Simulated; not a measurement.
Hs, configuration [Rn] 5f14 6d6 7s2. Calculated with a radial shooting solver on a logarithmic mesh with Libxc functionals: scalar-relativistic Kohn-Sham, PBE, spin-polarised, spherical densities, point nucleus; open shells are filled with parallel spins first (spin-orbit coupling, left out, can overturn this in heavy ions); hard spherical wall at 1.5 bohr.

Normalised radial functions P(r) = r R(r), r in bohr:

```
   r/bohr * 6p down (the largest magnitude, 1.39, reaches the edge; | marks zero)
 0.001899                             *
 0.002158                             *
 0.002453                             |*
 0.002788                             |*
 0.003168                             |*
  0.00363                             |*
 0.004126                             |*
 0.004689                             |*
 0.005329                             | *
 0.006057                             | *
 0.006884                             | *
 0.007824                             |  *
 0.008893                             |  *
  0.01011                             |   *
  0.01149                             |   *
  0.01306                             |    *
  0.01484                             |    *
  0.01686                             |     *
  0.01917                             |     *
  0.02178                             |     *
  0.02476                             |     *
  0.02814                             |     *
  0.03198                             |    *
  0.03635                             |   *
  0.04131                             | *
  0.04696                             *
  0.05337                           * |
  0.06066                         *   |
  0.06894                      *      |
  0.07835                     *       |
  0.08905                     *       |
   0.1012                     *       |
    0.115                        *    |
   0.1307                            *|
   0.1486                             |  *
   0.1689                             |       *
   0.1919                             |          *
   0.2199                             |           *
   0.2499                             |        *
   0.2841                             |   *
   0.3229                          *  |
   0.3669                   *         |
   0.4171             *               |
    0.474            *                |
   0.5387                *            |
   0.6123                       *     |
   0.6959                             |   *
   0.7909                             |              *
   0.8989                             |                      *
    1.022                             |                          *
    1.161                             |                        *
     1.32                             |              *
      1.5                             *
```

6p down: eigenvalue 136.93 eV, 4 radial nodes at r = 0.0478, 0.135, 0.304, 0.659 bohr, <r> = 0.943 bohr, 90 % of the charge inside 1.25 bohr.

Time and hardware: the calculation behind this needed 0.47 s of wall time on one thread (processor not recorded).
